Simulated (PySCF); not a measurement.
The numbers are results of PBE-D3(BJ)/def2-TZVP // B3LYP-D3(BJ)/def2-SVP in PySCF, not measurements. Isolated molecules, 0 K electronic values unless said otherwise. One relaxed conformer stands for a flexible species; it need not be the lowest. Delta-SCF ions had no search for a lower state. Excitations are Tamm–Dancoff values on a coarser integration grid. The basis has no diffuse functions, so Rydberg states are missing or too high.

Reference species (SMILES): `C=Cc1cc([SiH3])ccc1S` (C–C–C–C torsion 34°, C–C–S–H torsion 38°) (neutral, multiplicity 1).

```yaml
LUMO: -2.23 eV
HOMO–LUMO gap: 3.37 eV
S1–T1 gap (TDA): 0.65 eV
vertical ionisation energy (Delta-SCF): 7.93 eV
```

Changed species: `C=Cc1cc(S)ccc1[SiH3]` (C–C–C–C torsion -23°, C–C–S–H torsion 2°).

Problem. What does the change do to the LUMO, HOMO–LUMO gap, S1–T1 gap (TDA) and vertical ionisation energy (Delta-SCF)?

Solution. the LUMO drops by 0.06 eV, to -2.29 eV; the HOMO–LUMO gap decreases by 0.14 eV, to 3.23 eV; the S1–T1 gap (TDA) drops by 0.09 eV, to 0.56 eV; the vertical ionisation energy (Delta-SCF) decreases by 0.10 eV, to 7.83 eV.
